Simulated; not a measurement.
Candidate structures and what became of them. [InFCl3]−. Multiplicity 1 throughout.

Level of theory: PBE-D3(BJ)/def2-TZVPD with def2 ECPs, restricted as run.

```
                                          start                                                                                                                             first stationary point          final structure  point group  ΔE (kcal/mol)
-  --------------------------------------------  -------------------------------------------------------------------------------------------------------------------------------------------------  -----------------------  -----------  -------------
A              square planar, trans Cl/Cl, Cl/F  first-order saddle (C2v; square planar, trans Cl/Cl, Cl/F; against the end: Cl–In 2.44 against 2.40 Å; sorted bond angles differing by up to 72°)  same bonds, tetrahedral          C3v            0.0
B                           seesaw, trans Cl/Cl                                                                                                                                            minimum  same bonds, tetrahedral          C3v            0.0
C                            seesaw, trans Cl/F                                                                                                                                            minimum  same bonds, tetrahedral          C3v            0.0
D  square pyramidal with the centre at the apex                                                                                                                                            minimum  same bonds, tetrahedral          C3v            0.0
E  square pyramidal with the centre at the apex                                                                                                                                            minimum  same bonds, tetrahedral          C3v            0.0
F              square planar, trans Cl/Cl, Cl/F  first-order saddle (C2v; square planar, trans Cl/Cl, Cl/F; against the end: Cl–In 2.44 against 2.40 Å; sorted bond angles differing by up to 72°)  same bonds, tetrahedral          C3v            0.0
G         trigonal monopyramidal, F at the apex                                                                                                                                            minimum  same bonds, tetrahedral          C3v            0.0
H                                   tetrahedral                                                                                                                                            minimum  same bonds, tetrahedral          C3v            0.0
```

A symmetric start tends to keep its symmetry and may stop on a saddle point; such points were followed down their imaginary modes. ΔE is the electronic energy of the final structure above the lowest one found. Bonds are judged by distance (1.2 times the sum of covalent radii, 1.32 for bridging hydrogen, 1.5 where pieces are held stiffly; atoms across a flat four-ring of two O, N, S or halogen bridges, and doubly bridged s-block atoms, are not joined). A few starts can't show that the lowest structure is among them.
